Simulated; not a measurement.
Consider the formal exchange of groups at the In–C bond: `OC[CH2][InH2]` + `CC` → `C[CH2][InH2]` + `CCO`.

Program: an electronic-structure code. Geometries: PBE0-D4/def2-TZVP. ΔE: electronic, gas phase. CCSD(T)/CBS is the MP2 limit (def2-TZVPP, def2-QZVPP) plus CCSD(T) − MP2 in def2-TZVPP, frozen cores. This one scheme is used for every species. Functionals use def2-TZVPP. B3LYP here is the variant with VWN-RPA as its local correlation; programs differ in this. HSE06 is defined as in plane-wave codes. Elements past krypton have def2 core potentials. For In outer-core shells are correlated without core-valence functions, which leaves a few kJ/mol of doubt a bond. One conformer a species, not always the lowest. Close contacts that the SMILES don't draw, and that count in the energies: In···O 2.48 Å in `OC[CH2][InH2]`.

`OC[CH2][InH2]`:

Cartesian coordinates in Å:
```
O 1.161 -0.635 0.562
C -0.247 -0.619 0.948
C -1.001 0.374 0.096
In 0.462 0.488 -1.536
H 1.647 -0.031 1.130
H -0.303 -0.433 2.025
H -0.593 -1.638 0.767
H -1.119 1.343 0.585
H -1.985 0.007 -0.195
H 0.480 -0.731 -2.759
H 1.497 1.875 -1.622
```

`CC`:

Z-matrix (Å, degrees):
```
C
C 1 1.519
H 1 1.093 2 111.4
H 1 1.093 2 111.4 3 120.0
H 1 1.093 2 111.4 3 -120.0
H 2 1.093 1 111.4 3 180.0
H 2 1.093 1 111.4 3 -60.0
H 2 1.093 1 111.4 3 60.0
```

`C[CH2][InH2]`:

Z-matrix (Å, degrees):
```
C
C 1 1.522
H 1 1.093 2 111.9
H 1 1.096 2 111.8 3 120.2
H 1 1.093 2 111.9 3 -119.7
In 2 2.165 1 115.5 3 59.9
H 2 1.095 1 111.0 3 -178.5
H 2 1.095 1 111.0 3 -61.7
H 6 1.734 2 119.9 1 0.1
H 6 1.732 2 120.8 1 -180.0
```

`CCO`:

Z-matrix (Å, degrees):
```
C
C 1 1.513
H 1 1.092 2 110.6
H 1 1.093 2 110.8 3 120.4
H 1 1.095 2 111.1 3 -120.1
O 2 1.413 1 112.9 3 56.8
H 2 1.099 1 110.2 3 -178.8
H 2 1.093 1 110.3 3 -60.9
H 6 0.961 2 108.2 1 58.8
```

| level | ΔE (kcal/mol) | difference from CCSD(T)/CBS |
| --- | --- | --- |
| LDA (SPW92) | 8.4 | 0.0 |
| PBE-D4 | 6.7 | -1.7 |
| revPBE-D4 | 6.4 | -2.0 |
| BLYP-D4 | 6.5 | -1.9 |
| r2SCAN-D4 | 7.9 | -0.5 |
| B97M-V | 8.1 | -0.3 |
| PBE0-D4 | 6.7 | -1.7 |
| r2SCANh-D4 | 7.7 | -0.7 |
| r2SCAN0-D4 | 7.5 | -0.9 |
| HSE06-D4 | 6.6 | -1.8 |
| BHLYP-D4 | 6.8 | -1.6 |
| CAM-B3LYP-D4 | 7.0 | -1.4 |
| ωB97X-V | 7.5 | -0.9 |
| ωB97M-V | 7.9 | -0.5 |
| B2PLYP | 6.8 | -1.6 |
| PBE-QIDH | 7.4 | -1.0 |
| PBE | 6.3 | -2.1 |
| revPBE | 5.2 | -3.2 |
| BLYP | 5.5 | -2.9 |
| r2SCAN | 7.8 | -0.6 |
| PBE0 | 6.3 | -2.1 |
| B3LYP | 5.8 | -2.6 |
| HSE06 | 6.3 | -2.1 |
| CAM-B3LYP | 6.6 | -1.8 |
| LC-ωPBE | 7.0 | -1.4 |
| RPA@PBE/def2-TZVPP | 7.6 | -0.8 |
| HF/def2-SVP | 6.5 | -1.9 |
| MP2/def2-SVP | 9.6 | 1.2 |
| CCSD/def2-SVP | 8.8 | 0.4 |
| CCSD(T)/def2-SVP | 9.2 | 0.8 |
| HF/def2-TZVPP | 5.1 | -3.3 |
| MP2/def2-TZVPP | 8.1 | -0.3 |
| SCS-MP2/def2-TZVPP | 7.5 | -0.9 |
| CCSD/def2-TZVPP | 7.2 | -1.2 |
| HF/def2-QZVPP | 5.0 | -3.4 |
| MP2/def2-QZVPP | 8.4 | 0.0 |
| SCS-MP2/def2-QZVPP | 7.8 | -0.6 |
| HF/CBS(def2) | 4.9 | -3.5 |
| MP2/CBS(def2) | 8.8 | 0.4 |
| CCSD/CBS(def2) | 7.9 | -0.5 |
| CCSD(T)/CBS | 8.4 | 0 |

Largest T1 diagnostic among the species: 0.013.

The D4 term adds +0.8 kcal/mol with B3LYP and +0.4 kcal/mol with PBE0; it sums over pairs of atoms, weighted by their polarisabilities, and B3LYP, whose exchange is more repulsive, gets the larger term. At CCSD(T), def2-SVP lies +0.8 kcal/mol from the extrapolated value and def2-TZVPP −0.7 kcal/mol.

CCSD(T)/CBS has its own doubt, a few kJ/mol and more with outer-core shells, so smaller differences from it don't rank the levels.

Wall times of runs on species here (8 to 11 atoms): revPBE-D4/def2-TZVPP single point (4 runs), 0.6 to 1.9 s each on 2 to 4 threads; PBE0-D4/def2-TZVPP single point (4 runs), 0.65 to 2.7 s each on 2 to 4 threads; B3LYP-D4/def2-TZVPP single point (4 runs), 0.9 to 4.6 s each on 2 to 4 threads; r2SCANh-D4/def2-TZVPP single point (4 runs), 1.1 to 4.8 s each on 2 to 4 threads; MP2/def2-QZVPP single point (3 runs), 14 to 20 s each on 2 to 4 threads; CCSD(T)/def2-QZVPP single point, 4.8 min on 2 threads. The processor was Arm Neoverse V2 (where recorded). Some hosts were shared with other jobs. The program was a development build.
